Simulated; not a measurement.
Series BCl2X: HSE06-D4/def2-TZVP single points on relaxed structures, gas phase. Core potentials for I, no spin–orbit coupling. Binding counts from free atoms in the multiplicity of their measured ground term, without zero-point energy. The structures are stationary points that may keep the symmetry of their start.

**Question.** Estimate the order by gap (eV), lowest first.
A. BCl2I (BICl2) (singlet)
B. BCl2(CCH) (C2HBCl2) (singlet)
C. BCl2Br (BBrCl2) (singlet)
D. BCl2(CN) (BCNCl2) (singlet)
E. BCl2(OH) (BCl2OH) (singlet)
F. BCl2Me (CH3BCl2) (singlet)
G. BCl2H (BHCl2) (singlet)
H. BCl2(NCO) (BCNCl2O) (singlet)
I. BCl2F (singlet)

**Answer.** A (5.12), B (5.41), D (5.85), C (6.01), H (6.22), G (6.72), F (6.88), I (7.61), E (7.93).

In full:

```tsv
species	atoms	state	geometry	HOMO (eV)	LUMO (eV)	gap (eV)	binding per atom (eV)	point group (within 0.1 Å)
BCl2F	4	singlet	r2SCAN-D4/def2-TZVP	-9.04	-1.43	7.61	4.09	C2v
BCl2Br (BBrCl2)	4	singlet	B3LYP-D4/def2-SVP	-8.29	-2.28	6.01	3.43	C2v
BCl2H (BHCl2)	4	singlet	r2SCAN-D4/def2-TZVP	-8.85	-2.13	6.72	3.46	C2v
BCl2I (BICl2)	4	singlet	PBE0-D4/def2-SVP	-7.51	-2.39	5.12	3.25	C2v
BCl2(CN) (BCNCl2)	5	singlet	r2SCAN-D4/def2-SVP	-9.38	-3.53	5.85	4.59	C2v
BCl2(OH) (BCl2OH)	5	singlet	PBE0-D4/def2-TZVP	-8.68	-0.75	7.93	4.04	Cs
BCl2(CCH) (C2HBCl2)	6	singlet	B3LYP-D4/def2-SVP	-8.19	-2.78	5.41	4.52	C2v
BCl2(NCO) (BCNCl2O)	6	singlet	r2SCAN-D4/def2-SVP	-8.60	-2.38	6.22	4.86	–
BCl2Me (CH3BCl2)	7	singlet	PBE-D4/def2-SVP	-8.55	-1.67	6.88	3.90	–
BCl2(SiH3) (SiBH3Cl2)	7	singlet	PBE-D4/def2-SVP	-8.03	-2.66	5.37	3.24	Cs
BCl2(vinyl) (C2H3BCl2)	8	singlet	PBE-D4/def2-SVP	-8.08	-2.65	5.43	4.23	Cs
BCl2(SMe) (CH3BCl2S)	8	singlet	PBE0-D4/def2-SVP	-7.36	-1.52	5.83	3.81	Cs
```

The gap (eV) runs from 5.12 (BCl2I) to 7.93 (BCl2(OH)).

Cost: 38 of the runs behind this (inputs of 4 to 8 atoms) took 0.55 to 20 s of wall time each (median 2.3 s), on 2 to 4 threads of various Arm Neoverse and Intel Xeon processors. Among them: PBE0-D4/def2-TZVP single point (12 runs, 4 to 8 atoms), 0.65 to 6 s each on 2 to 4 threads; B3LYP-D4/def2-SVP relaxation (2 runs, 4 to 6 atoms), 8 to 20 s each on 2 threads. The times give a sense of scale, and aren't a controlled comparison. The hosts were shared, so the times are rough. The program was a development build.
